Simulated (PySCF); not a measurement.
Species: [Cu(C2H4)3]+, C6H12Cu (charge +1 and singlet state).
Geometry (PBE0-D3(BJ)/def2-SVP, Å), atoms numbered from 1 in this order:
```xyz
19
C6H12Cu angstrom
Cu    -0.003    0.000    0.013
C      2.124    0.567   -0.014
C      2.050   -0.788    0.066
H      2.258    1.069   -0.978
H      2.255    1.180    0.883
H      2.117   -1.302    1.030
H      2.127   -1.413   -0.830
C     -0.346    2.173   -0.043
C     -1.558    1.556   -0.055
H      0.092    2.540    0.892
H      0.130    2.503   -0.972
H     -2.088    1.371   -0.995
H     -2.127    1.409    0.868
C     -0.575   -2.126    0.039
C     -1.715   -1.384    0.033
H     -0.159   -2.529   -0.889
H     -0.156   -2.509    0.975
H     -2.243   -1.150    0.963
H     -2.247   -1.173   -0.901
```

The closed-shell ground state was solved at several levels (PySCF, density fitting, gas phase, non-relativistic).

| level | basis functions | HOMO (eV) | LUMO (eV) | gap (eV) |
| --- | --- | --- | --- | --- |
| B3LYP/pcSseg-1 (pcSseg-2 on Cu) | 235 | -12.41 | -5.53 | 6.88 |
| PBE/pcJ-1 (pcSseg-1 on Cu) | 327 | -11.46 | -6.35 | 5.11 |
| PBE0/pcSseg-1 (pcSseg-2 on Cu) | 235 | -12.67 | -5.34 | 7.33 |
| PBE/pcSseg-1 (pcSseg-2 on Cu) | 235 | -11.51 | -6.38 | 5.13 |

(1) Estimate the row for B3LYP/def2-SVPD, a basis of 250 functions; the other rows only guide the guess.

(2) Over all these levels, which gives the widest orbital gap and which the narrowest?

(3) In the pcSseg-1 (pcSseg-2 on Cu) basis, how does the gap go with the fixed share of exact exchange?

## Answers

(1) HOMO -12.41 eV, LUMO -5.56 eV, gap 6.85 eV.

(2) PBE0/pcSseg-1 (pcSseg-2 on Cu) (global hybrid, 25 % exact exchange) has the widest, 7.33 eV, and PBE/pcJ-1 (pcSseg-1 on Cu) (GGA) the narrowest, 5.11 eV. Functional and basis both differ between the two, so the spread mixes both effects.

(3) PBE (0 %) 5.13 eV; B3LYP (20 %) 6.88 eV; PBE0 (25 %) 7.33 eV. Each rise in the share widens the gap here.

Wall times with 19 atoms in the input: B3LYP/pcSseg-1 Cu:pcSseg-2 NMR shielding, 1.9 min; PBE0/pcSseg-1 Cu:pcSseg-2 NMR shielding, 2.9 min; TDDFT B3LYP/def2-SVPD, 3.3 min; PBE/pcSseg-1 Cu:pcSseg-2 NMR shielding, 3.4 min; PBE/pcJ-1 Cu:pcSseg-1 indirect spin-spin coupling, 4 min. They ran on one thread of Intel Xeon at 2.5 GHz. The times give a sense of scale, and aren't a controlled comparison. The hosts were shared with other jobs.
